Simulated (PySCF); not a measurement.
**Gas-phase XPS of `CC[Si@H]([SiH3])OC`, computed**

Species: C3H12OSi2.
Cartesian coordinates in Å at the PBE0-D3(BJ)/def2-SVP level; atoms count from 1:
```
atom  x, y, z in Å
C1    -1.153   -2.485   -0.760
C2    -1.593   -1.023   -0.743
Si3   -0.429    0.134    0.180
Si4   -1.127    2.363   -0.002
O5     1.125    0.113   -0.440
C6     2.125   -0.808   -0.114
H7    -1.027   -2.883    0.259
H8    -1.886   -3.127   -1.275
H9    -0.191   -2.608   -1.282
H10   -2.585   -0.920   -0.265
H11   -1.714   -0.641   -1.771
H12   -0.362   -0.306    1.618
H13   -1.074    2.804   -1.431
H14   -0.254    3.267    0.808
H15   -2.538    2.515    0.479
H16    2.079   -1.120    0.947
H17    3.111   -0.349   -0.289
H18    2.063   -1.719   -0.736
```

Theory: delta-SCF UKS SCAN, pcX-2 on the ionised atom, pcseg-1 elsewhere, spin-free X2C (PySCF). Vertical ΔSCF values, vacuum level as zero.

Q: Give the core binding energies atom by atom.

A: 
| atom(s) | environment | level | binding energy (eV) | 2p1/2 (eV) | above the level's lowest (eV) | count |
| --- | --- | --- | --- | --- | --- | --- |
| Si3 | oxygen-bound silicon | Si 1s | 1846.43 | – | +0.49 | 1 |
| Si4 | SiH3 silicon | Si 1s | 1845.94 | – | 0.00 | 1 |
| O5 | silyl ether oxygen | O 1s | 537.73 | – | 0.00 | 1 |
| C6 | methoxy carbon | C 1s | 292.24 | – | +2.17 | 1 |
| C1 | methyl carbon | C 1s | 290.69 | – | +0.62 | 1 |
| C2 | sp3 carbon bound to silicon | C 1s | 290.07 | – | 0.00 | 1 |
| Si3 | oxygen-bound silicon | Si 2p3/2 | 106.59 | 107.22 | +0.36 | 1 |
| Si4 | SiH3 silicon | Si 2p3/2 | 106.23 | 106.85 | 0.00 | 1 |

The listed C 1s values span 2.17 eV, from C2 (bonded to C, 2 H and Si) to C6 (bonded to O and 3 H). The widest gap between neighbouring values is 1.55 eV, between 290.69 and 292.24 eV. Summing the Pauling electronegativity differences to the bonded atoms, each weighted by its formal bond order, gives -1.35 for the lowest site and -0.16 for the highest; no listed site has a larger sum than the highest.

The listed Si 1s values span 0.49 eV, from Si4 (bonded to 3 H and Si) to Si3 (bonded to O, C, H and Si). Summing the Pauling electronegativity differences to the bonded atoms, each weighted by its formal bond order, gives +0.90 for the lowest site and +2.49 for the highest.

Lowest listed Si 2p3/2: Si4, bonded to 3 H and Si. Highest, 0.36 eV above it: Si3, bonded to O, C, H and Si. Summing the Pauling electronegativity differences to the bonded atoms, each weighted by its formal bond order, gives +0.90 for the lowest site and +2.49 for the highest.

Q: Express the binding energy of Si 1s of Si3 in atomic units and per mole.

A: 1846.43 eV = 67.8551 Eh = 178153 kJ/mol.

Q: Which photon wavelength matches the Si 1s of Si3 threshold?

A: λ = hc/E = 12398.42 eV Å / 1846.43 eV = 6.715 Å.

Spin–orbit and ligand-field terms were added within each 2p shell after the spin-free SCF. 2p1/2 minus 2p3/2 (ligand field included): Si 0.62 eV. Isolated species at its PBE0-D3(BJ)/def2-SVP geometry (one conformer only).

Run time: the PySCF run behind this (18 atoms in its input) took 2.7 min on one thread (processor not recorded).
